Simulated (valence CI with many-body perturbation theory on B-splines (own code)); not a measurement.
## E1 line list for Hs⁹⁵⁺

Method: configuration interaction combined with many-body perturbation theory (CI+MBPT): three valence electrons over a frozen Dirac-Fock core [Ne], a basis of 11 s, 11 p, 10 d, 8 f, 5 g, 2 h functions for each j, with the one-electron correlation potential Σ1 (screened to all orders), the two-electron term Σ2, the three-electron term Σ3, Breit, model QED; selected single and double excitations, second order for the rest, scaled by the run's own slope (own B-spline code, finite nucleus).

The last digits are not significant, and no measured levels were compared; by estimate large intervals hold to a few tenths of a per cent, small ones and those within an open d or f shell to about a per cent.

Lines 151 to 200 of 571 in falling wavelength, among levels below 10072 eV, chosen from the strongest by gf and those to the six lowest levels. Wavelengths and rates use the calculated energies. Electric multipoles are in the length gauge with retardation, E1 and E2 with the static RPA response of the core. Weak lines are less certain than strong ones. Lines between different terms over intervals too small for the method are left out, as are lines whose strength nearly cancels. Where a level lies close to another of its J and parity, the split of strength between their lines is uncertain. The highest levels of a list are the least certain.

Levels are named by their leading jj configuration (3d3/2^4 stands for four electrons in 3d with j = 3/2), which in mixed levels can hold well under half, so a name can repeat and another be missing. Letters in brackets count levels of one name in rising energy.

```tsv
λ vac (Å)	Upper	Lower	A (s⁻¹)	S (a.u.) with core polarisation	S without
14.29	(3s 3p3/2 3d5/2) J=7/2 [b]	(3s 3p3/2^2) J=5/2	1.11e+12	1.28e-02	1.30e-02
14.28	(3p3/2 3d5/2^2) J=7/2 [b]	(3p3/2^2 3d5/2) J=7/2	1.64e+12	1.88e-02	1.90e-02
14.09	(3s 3p1/2 3d5/2) J=5/2 [b]	(3s 3p1/2 3p3/2) J=3/2 [a]	4.11e+09	3.40e-05	3.43e-05
14.02	(3s 3p1/2 3d5/2) J=3/2	(3s 3p1/2 3p3/2) J=3/2 [a]	1.78e+11	9.71e-04	9.80e-04
11.22	(3p1/2^2 4p3/2) J=3/2	(3p1/2^2 4s) J=1/2	1.11e+13	3.11e-02	3.11e-02
11.15	(3s 3p1/2 4d3/2) J=3/2 [b]	(3s 3p1/2 4p1/2) J=1/2 [b]	9.95e+12	2.72e-02	2.73e-02
11.13	(3s 3p1/2 4d3/2) J=1/2	(3s 3p1/2 4p1/2) J=1/2 [b]	1.57e+13	2.14e-02	2.15e-02
11.13	(3s 3p1/2 4p3/2) J=3/2 [b]	(3s 3p1/2 4s) J=1/2 [b]	1.13e+13	3.08e-02	3.09e-02
11.11	(3s 3p1/2 4p3/2) J=1/2	(3s 3p1/2 4s) J=1/2 [b]	1.73e+13	2.34e-02	2.35e-02
11.04	(3s^2 4f5/2) J=5/2	(3s 3p1/2 4p1/2) J=3/2	5.26e+12	2.09e-02	2.10e-02
11.00	(3s 3p1/2 4p3/2) J=5/2	(3s 3p1/2 4s) J=3/2	1.90e+13	7.50e-02	7.51e-02
10.98	(3s^2 4d3/2) J=3/2	(3s^2 4p1/2) J=1/2	1.92e+13	5.03e-02	5.05e-02
10.97	(3s 3p1/2 4p3/2) J=3/2 [a]	(3s 3p1/2 4s) J=1/2 [a]	2.04e+13	5.31e-02	5.32e-02
10.95	(3s^2 4p3/2) J=3/2	(3s^2 4s) J=1/2	2.16e+13	5.59e-02	5.61e-02
10.91	(3s 3p1/2 4p3/2) J=3/2 [b]	(3s 3p1/2 4s) J=3/2	9.85e+12	2.53e-02	2.53e-02
10.90	(3s 3p1/2 4d3/2) J=3/2 [a]	(3s 3p1/2 4p1/2) J=1/2 [a]	1.87e+13	4.78e-02	4.79e-02
10.86	(3p1/2^2 4d3/2) J=3/2	(3p1/2^2 4p1/2) J=1/2	1.84e+13	4.64e-02	4.66e-02
10.85	(3s 3p1/2 4d3/2) J=3/2 [b]	(3s 3p1/2 4p1/2) J=3/2	9.26e+12	2.33e-02	2.34e-02
10.83	(3s 3p1/2 4d3/2) J=5/2	(3s 3p1/2 4p1/2) J=3/2	1.41e+13	5.31e-02	5.32e-02
10.80	(3s 3p1/2 4d5/2) J=3/2	(3p1/2^2 4s) J=1/2	9.65e+12	2.40e-02	2.40e-02
10.51	(3s^2 4d5/2) J=5/2	(3s 3p1/2 4s) J=3/2	1.92e+12	6.60e-03	6.61e-03
5.775	(3s^2 3p3/2) J=3/2	(3s 3p1/2^2) J=1/2	5.38e+10	2.04e-05	2.06e-05
4.581	(3p3/2 3d3/2 3d5/2) J=9/2 [a]	(3s 3d3/2 3d5/2) J=7/2 [c]	6.98e+12	3.31e-03	3.35e-03
4.576	(3p3/2^2 3d5/2) J=7/2	(3s 3p3/2 3d5/2) J=5/2 [b]	2.70e+13	1.02e-02	1.03e-02
4.564	(3p3/2 3d3/2 3d5/2) J=7/2 [a]	(3s 3d3/2 3d5/2) J=7/2 [c]	1.01e+13	3.79e-03	3.83e-03
4.552	(3p3/2 3d3/2 3d5/2) J=3/2 [a]	(3s 3d3/2 3d5/2) J=3/2 [b]	1.75e+13	3.27e-03	3.30e-03
4.551	(3p3/2 3d3/2 3d5/2) J=5/2 [b]	(3s 3d3/2 3d5/2) J=3/2 [b]	1.23e+13	3.44e-03	3.48e-03
4.550	(3s 3p1/2 3p3/2) J=3/2 [a]	(3s^2 3p1/2) J=1/2	8.08e+11	1.50e-04	1.52e-04
4.549	(3p3/2^2 3d3/2) J=1/2	(3s 3p3/2 3d3/2) J=1/2 [b]	4.68e+13	4.35e-03	4.39e-03
4.547	(3s 3p3/2 3d3/2) J=5/2 [b]	(3s^2 3d3/2) J=3/2	8.95e+12	2.49e-03	2.52e-03
4.544	(3p3/2 3d5/2^2) J=5/2 [a]	(3s 3d5/2^2) J=3/2	2.97e+13	8.27e-03	8.35e-03
4.536	(3p3/2^2 3d5/2) J=1/2	(3s 3p3/2 3d5/2) J=3/2 [b]	4.59e+13	4.23e-03	4.27e-03
4.535	(3s 3p3/2 3d5/2) J=5/2 [a]	(3s^2 3d5/2) J=5/2	1.58e+13	4.36e-03	4.41e-03
4.530	(3p3/2 3d3/2 3d5/2) J=5/2 [a]	(3s 3d3/2 3d5/2) J=5/2 [b]	3.61e+13	9.93e-03	1.00e-02
4.529	(3p3/2 3d5/2^2) J=5/2 [a]	(3s 3d5/2^2) J=7/2	2.60e+13	7.16e-03	7.23e-03
4.527	(3p3/2 3d3/2 3d5/2) J=5/2 [b]	(3s 3d3/2 3d5/2) J=5/2 [b]	8.74e+12	2.40e-03	2.43e-03
4.525	(3p3/2 3d3/2 3d5/2) J=9/2 [a]	(3s 3d3/2 3d5/2) J=7/2 [b]	3.59e+13	1.64e-02	1.66e-02
4.525	(3p3/2^2 3d3/2) J=7/2	(3s 3p3/2 3d3/2) J=5/2 [c]	1.59e+14	5.81e-02	5.88e-02
4.524	(3p3/2 3d5/2^2) J=7/2 [a]	(3s 3d5/2^2) J=7/2	1.74e+13	6.38e-03	6.44e-03
4.522	(3p3/2^2 3d5/2) J=7/2	(3s 3p3/2 3d5/2) J=7/2 [b]	2.45e+13	8.94e-03	9.03e-03
4.522	(3p1/2 3p3/2^2) J=3/2	(3s 3p1/2 3p3/2) J=1/2	3.68e+13	6.71e-03	6.78e-03
4.521	(3p3/2^2 3d5/2) J=9/2	(3s 3p3/2 3d5/2) J=7/2 [b]	9.47e+13	4.32e-02	4.36e-02
4.520	(3s 3p3/2^2) J=5/2	(3s^2 3p3/2) J=3/2	3.07e+13	8.40e-03	8.49e-03
4.517	(3p3/2^2 3d3/2) J=3/2 [a]	(3s 3p3/2 3d3/2) J=3/2 [b]	2.24e+13	4.08e-03	4.12e-03
4.516	(3p3/2 3d5/2^2) J=9/2	(3s 3d5/2^2) J=7/2	3.38e+13	1.54e-02	1.55e-02
4.516	(3p3/2 3d3/2^2) J=7/2	(3s 3d3/2^2) J=5/2	1.61e+14	5.85e-02	5.91e-02
4.516	(3s 3p1/2 3d3/2) J=3/2 [a]	(3s 3p1/2^2) J=1/2	8.65e+10	1.57e-05	1.58e-05
4.516	(3p3/2 3d3/2 3d5/2) J=7/2 [b]	(3s 3d3/2 3d5/2) J=5/2 [b]	6.17e+13	2.24e-02	2.27e-02
4.515	(3p3/2 3d3/2^2) J=5/2	(3s 3d3/2^2) J=5/2	1.53e+13	4.18e-03	4.22e-03
4.515	(3p3/2 3d3/2 3d5/2) J=11/2	(3s 3d3/2 3d5/2) J=9/2	1.40e+14	7.61e-02	7.69e-02
```

Timing: the calculation behind this took 89 s of wall time on one thread of Arm Neoverse V1. The host was shared with other jobs.
